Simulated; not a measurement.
The numbers below are computed, except where a source is named.
All-electron atom: Ni in [Ar] 3d8 4s2. Level of theory: scalar-relativistic Kohn-Sham, BLYP, spin-polarised, spherical densities, point nucleus; open shells are filled with parallel spins first (a radial shooting solver on a logarithmic mesh with Libxc functionals).

Local quantities along the radius. ELF = 1/(1 + alpha^2) is the electron localisation function; alpha = (tau - tau_W)/tau_unif compares the Pauli kinetic energy density with that of the uniform gas (summed over spins); 4 pi r^2 rho is in e/bohr; r v_xc is r times the local exchange-correlation potential of spin up (hartree bohr). tau is taken from the large components.

| r (bohr) | ELF | alpha | 4 pi r^2 rho | r v_xc |
|---|---|---|---|---|
| 0.004286 | 1.000 | 0.01873 | 3.003 | -0.1398 |
| 0.00495 | 1.000 | 0.01957 | 3.835 | -0.1533 |
| 0.005717 | 1.000 | 0.02063 | 4.871 | -0.1686 |
| 0.006602 | 1.000 | 0.02199 | 6.144 | -0.1856 |
| 0.007625 | 0.999 | 0.02370 | 7.692 | -0.2046 |
| 0.008805 | 0.999 | 0.02590 | 9.545 | -0.2255 |
| 0.01017 | 0.999 | 0.02872 | 11.72 | -0.2484 |
| 0.01174 | 0.999 | 0.03241 | 14.23 | -0.2732 |
| 0.01356 | 0.999 | 0.03730 | 17.05 | -0.2998 |
| 0.01566 | 0.998 | 0.04390 | 20.11 | -0.3279 |
| 0.01824 | 0.997 | 0.05360 | 23.48 | -0.3587 |
| 0.02106 | 0.996 | 0.06673 | 26.63 | -0.3884 |
| 0.02432 | 0.993 | 0.08586 | 29.52 | -0.4178 |
| 0.02809 | 0.987 | 0.1146 | 31.87 | -0.4459 |
| 0.03244 | 0.975 | 0.1590 | 33.44 | -0.4717 |
| 0.03746 | 0.950 | 0.2297 | 34.02 | -0.4939 |
| 0.04327 | 0.894 | 0.3442 | 33.53 | -0.5117 |
| 0.04997 | 0.782 | 0.5285 | 32.10 | -0.5247 |
| 0.05771 | 0.604 | 0.8092 | 30.10 | -0.5336 |
| 0.06664 | 0.420 | 1.174 | 28.14 | -0.5403 |
| 0.07697 | 0.307 | 1.502 | 26.93 | -0.5485 |
| 0.0896 | 0.286 | 1.579 | 27.16 | -0.5688 |
| 0.1035 | 0.357 | 1.341 | 29.06 | -0.6147 |
| 0.1195 | 0.503 | 0.9941 | 32.25 | -0.6855 |
| 0.138 | 0.661 | 0.7167 | 35.73 | -0.7597 |
| 0.1594 | 0.767 | 0.5506 | 38.12 | -0.8202 |
| 0.1841 | 0.814 | 0.4788 | 38.13 | -0.8592 |
| 0.2126 | 0.803 | 0.4946 | 35.18 | -0.8729 |
| 0.2455 | 0.712 | 0.6356 | 29.81 | -0.8607 |
| 0.2835 | 0.495 | 1.010 | 23.59 | -0.8293 |
| 0.3275 | 0.263 | 1.673 | 18.55 | -0.7940 |
| 0.3812 | 0.190 | 2.066 | 16.09 | -0.7801 |
| 0.4403 | 0.288 | 1.571 | 16.61 | -0.8534 |
| 0.5084 | 0.516 | 0.9683 | 18.62 | -0.9784 |
| 0.5872 | 0.696 | 0.6604 | 20.24 | -1.070 |
| 0.6781 | 0.767 | 0.5510 | 20.08 | -1.116 |
| 0.7832 | 0.768 | 0.5497 | 17.84 | -1.120 |
| 0.9045 | 0.714 | 0.6326 | 14.22 | -1.087 |
| 1.045 | 0.601 | 0.8149 | 10.31 | -1.025 |
| 1.206 | 0.439 | 1.130 | 6.978 | -0.9490 |
| 1.393 | 0.289 | 1.568 | 4.587 | -0.8741 |
| 1.609 | 0.206 | 1.962 | 3.076 | -0.8120 |
| 1.873 | 0.197 | 2.022 | 2.142 | -0.7642 |
| 2.163 | 0.253 | 1.719 | 1.600 | -0.7312 |
| 2.498 | 0.365 | 1.319 | 1.207 | -0.7006 |
| 2.885 | 0.503 | 0.9948 | 0.8806 | -0.6640 |
| 3.332 | 0.623 | 0.7782 | 0.5998 | -0.6187 |
| 3.848 | 0.704 | 0.6481 | 0.3720 | -0.5672 |
| 4.444 | 0.746 | 0.5830 | 0.2058 | -0.5123 |
| 5.133 | 0.752 | 0.5735 | 0.09946 | -0.4510 |
| 5.928 | 0.719 | 0.6254 | 0.04104 | -0.3760 |
| 6.846 | 0.631 | 0.7649 | 0.01415 | -0.3003 |
| 7.969 | 0.461 | 1.082 | 0.003698 | -0.2396 |
| 9.204 | 0.251 | 1.727 | 0.0008220 | -0.1920 |
| 10.63 | 0.088 | 3.210 | 0.0001412 | -0.1524 |

On this mesh the ELF has minima near r = 0.090, 0.38, 1.9 bohr, which separate the shells, and maxima near 0.18 (0.81), 0.78 (0.77), 5.1 (0.75).

Self-consistent cycle (total energy in hartree, residual of the potential): 1: -1520.171104, 2e+00; 2: -1520.674861, 1e+00; 3: -1520.917355, 3e-01; 4: -1520.921509, 8e-02; 5: -1520.920344, 9e-02; 6: -1520.922530, 4e-02; 7: -1520.922842, 3e-03; 8: -1520.922840, 3e-03; 9: -1520.922843, 7e-04; 10: -1520.922843, 2e-05; 11: -1520.922843, 6e-06; 12: -1520.922843, 2e-06; 13: -1520.922843, 6e-09; 14: -1520.922843, 2e-09.

Timing: the calculation behind this took 0.19 s (wall time) on one thread of Arm Neoverse V2. The host was shared, so the time is rough.
